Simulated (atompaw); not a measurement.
PBE PAW (atompaw) dataset for In, non-relativistic all-electron reference.

indium (In), PAW, made with atompaw 4.2.0.5 (PBE, non-relativistic). Core [Kr] 4d10, reference 5s1 5p0 (charge +2). Waves: 5s (bound): rc 2.20 bohr; 5s channel at 1.05 Ry: rc 2.20 bohr; 5p (bound, empty): rc 2.20 bohr; 5p channel at 0.75 Ry: rc 2.20 bohr; 5d channel at -0.05 Ry: rc 1.75 bohr; 5d channel at 0.5 Ry: rc 1.75 bohr. Local part: vpsmatchnc scheme with l = 3 at 1 Ry, radius 1.65 bohr. Core correction: smooth core density matched at 1.15 bohr. Augmentation charge: sinc compensation charge, radius 1.65 bohr; PAW radius 2.20 bohr; waves and projectors: modrrkj vanderbiltortho.

All-electron outer shells of the reference configuration (PBE, non-relativistic, ld1.x):

| shell | level (eV) | outermost node (bohr) | outermost maximum (bohr) |
| --- | --- | --- | --- |
| 5s | -22.65 | 1.06 | 2.13 |
| 5p | -16.06 | 1.14 | 2.48 |

Question: Does the generator finish with these settings?

Answer: No. atompaw 4.2.0.5 stopped with "atompaw: The overlap operator has at least one negative eigenvalue!": the overlap operator built from these waves and projectors is not positive definite.

The atompaw run behind this lasted 0.24 s of wall time on one thread (processor not recorded).
